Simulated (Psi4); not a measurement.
C5H7O, doublet, at a GFN2-xTB geometry. Base run: B3LYP/def2-SV(P) (Psi4 1.11).

Psi4 was given this input:
```
memory 2 GB

molecule {
0 2
C     2.75650541    0.36087670    0.56554134
C     1.37072756    0.06806774    0.28330247
C     0.18743720    0.54972892    0.02994208
C    -1.00731580   -0.29866867   -0.20415839
C    -2.26453742    0.49508700   -0.47651472
O    -0.99012776   -1.50544505   -0.18209384
H     3.02975488   -0.05410036    1.53641344
H     3.39217292   -0.10270150   -0.18982773
H     2.96063703    1.44010429    0.57779867
H    -0.01644073    1.62528458   -0.02994801
H    -2.12050728    1.11987264   -1.35609277
H    -2.48007318    1.14256626    0.37150147
H    -3.10142323   -0.17801558   -0.64177122
}

set {
  basis def2-sv(p)
  reference uks
}

energy('b3lyp')
print_variables()
```

Variants of this job, named by their change:

| change | ΔE vs base (eV) | <S^2> | SCF cycles | dipole (D) |
|---|---|---|---|---|
| base | 0.00 | 0.760 | 11 | 3.44 |
| charge = 0; multiplicity = 4 | 3.34 | 3.779 | 12 | 1.87 |
| charge = 1; multiplicity = 1 | [?] | 0.000 | 12 | - |
| charge = 2; multiplicity = 2 | 23.29 | 0.757 | 12 | - |
| charge = 1; multiplicity = 3 | 9.15 | 2.009 | 13 | - |
| charge = 0; multiplicity = 6 | 9.28 | 8.763 | 11 | 1.74 |
| charge = -1; multiplicity = 1 | [?] | 0.000 | 11 | - |

### Question
Some entries are withheld; supply them.

### Answer

- charge = 1; multiplicity = 1, ΔE vs base (eV): 8.47
- charge = -1; multiplicity = 1, ΔE vs base (eV): 0.17

Open shells are given as the SCF converged; they aren't shown to be the lowest states, and a large step between rows can be another state.

All states are at the same geometry, so the differences are vertical. Another spin state of an ion may lie lower. Anions depend strongly on diffuse functions, and one that lies above the neutral species isn't bound at this level. A row whose <S^2> is well above S(S+1) is a mixture of spin states.
